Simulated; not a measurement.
Ta III, 71 electrons, occupied as [Xe] 4f14 5d3 (the NIST ground configuration). Calculated with a radial shooting solver on a logarithmic mesh with Libxc functionals: scalar-relativistic Kohn-Sham, PBE, spin-polarised, spherical densities, finite nucleus; open shells are filled with parallel spins first (spin-orbit coupling, left out, can overturn this in heavy ions); Fermi nuclear charge, rms radius 5.3507 fm.

Local quantities along the radius. ELF = 1/(1 + alpha^2) is the electron localisation function; alpha = (tau - tau_W)/tau_unif compares the Pauli kinetic energy density with that of the uniform gas (summed over spins); 4 pi r^2 rho is in e/bohr; r v_xc is r times the local exchange-correlation potential of spin up (hartree bohr); -r V(r) is the screened charge that the Kohn-Sham potential of spin up presents (atomic units). tau is taken from the large components.

r (bohr)     ELF    alpha  4 pi r^2 rho   r v_xc  -r V(r)
0.0009321  0.999  0.02315         6.493  -0.1288    72.64
0.001085   0.999  0.02371         8.214  -0.1365    72.57
0.001253   0.999  0.02444         10.23  -0.1453    72.49
0.001459   0.999  0.02544         12.84  -0.1564    72.39
0.001698   0.999  0.02675         16.03  -0.1694    72.28
0.001977   0.999  0.02844         19.90  -0.1845    72.15
0.002302   0.999  0.03061         24.54  -0.2016    72.00
0.00268    0.999  0.03340         30.02  -0.2209    71.83
0.003095   0.999  0.03682         36.03  -0.2411    71.64
0.003603   0.998  0.04152         43.24  -0.2645    71.41
0.004194   0.998  0.04776         51.26  -0.2898    71.14
0.004883   0.997  0.05620         59.92  -0.3168    70.84
0.005684   0.995  0.06783         68.92  -0.3451    70.49
0.006617   0.993  0.08424         77.80  -0.3741    70.08
0.007642   0.989   0.1065         85.57  -0.4017    69.64
0.008897   0.980   0.1411         92.44  -0.4299    69.12
0.01036    0.964   0.1939         97.27  -0.4562    68.52
0.01206    0.929   0.2761         99.52  -0.4795    67.84
0.01404    0.859   0.4051         99.03  -0.4990    67.08
0.01634    0.734   0.6026         96.22  -0.5143    66.22
0.01902    0.564   0.8798         92.25  -0.5262    65.24
0.02197    0.419    1.178         89.09  -0.5357    64.21
0.02558    0.338    1.399         88.49  -0.5493    63.00
0.02978    0.345    1.378         92.48  -0.5814    61.66
0.03466    0.435    1.141         101.6  -0.6432    60.19
0.04035    0.572   0.8644         114.1  -0.7230    58.58
0.04698    0.689   0.6718         126.4  -0.7998    56.80
0.05425    0.740   0.5924         133.3  -0.8570    54.96
0.06316    0.721   0.6216         132.2  -0.8937    52.84
0.07353    0.615   0.7911         122.9  -0.9043    50.56
0.0856     0.450    1.107         110.6  -0.8970    48.10
0.09965    0.347    1.371         103.0  -0.8991    45.49
0.116      0.388    1.255         105.3  -0.9641    42.77
0.134      0.537   0.9293         114.4   -1.079    40.10
0.156      0.683   0.6818         121.8   -1.185    37.18
0.1816     0.725   0.6160         116.7   -1.231    34.17
0.2114     0.629   0.7677         97.59   -1.200    31.11
0.2461     0.392    1.245         74.83   -1.117    28.00
0.2865     0.260    1.686         62.05   -1.058    24.89
0.3309     0.364    1.323         63.38   -1.180    22.07
0.3852     0.594   0.8274         71.06   -1.341    19.16
0.4484     0.707   0.6438         72.92   -1.441    16.35
0.522      0.692   0.6670         63.67   -1.442    13.77
0.6077     0.578   0.8539         47.85   -1.361    11.50
0.7075     0.419    1.177         33.12   -1.248    9.568
0.8236     0.338    1.398         23.49   -1.167    7.959
0.9512     0.387    1.259         18.41   -1.161    6.724
1.107      0.514   0.9718         14.83   -1.186    5.672
1.289      0.599   0.8179         11.43   -1.182    4.823
1.501      0.587   0.8387         7.994   -1.134    4.156
1.747      0.490    1.020         5.044   -1.050    3.652
2.034      0.354    1.351         2.926  -0.9458    3.280
2.349      0.240    1.782         1.652  -0.8357    3.015
2.734      0.151    2.370        0.8596  -0.7100    2.796
3.183      0.086    3.253        0.4177  -0.5917    2.628
3.706      0.041    4.859        0.1824  -0.5151    2.529
4.314      0.015    8.242       0.06784  -0.4700    2.474
5.022      0.004    16.46       0.02023  -0.3935    2.394
5.8        0.001    37.96      0.004965  -0.2823    2.283
6.753      0.000    114.0     0.0008167  -0.1683    2.168

On this mesh the ELF has minima near r = 0.026, 0.100, 0.29, 0.82 bohr, which separate the shells, and maxima near 0.054 (0.74), 0.18 (0.72), 0.45 (0.71), 1.3 (0.60).

The calculation behind this took 0.41 s of wall time on one thread (processor not recorded).
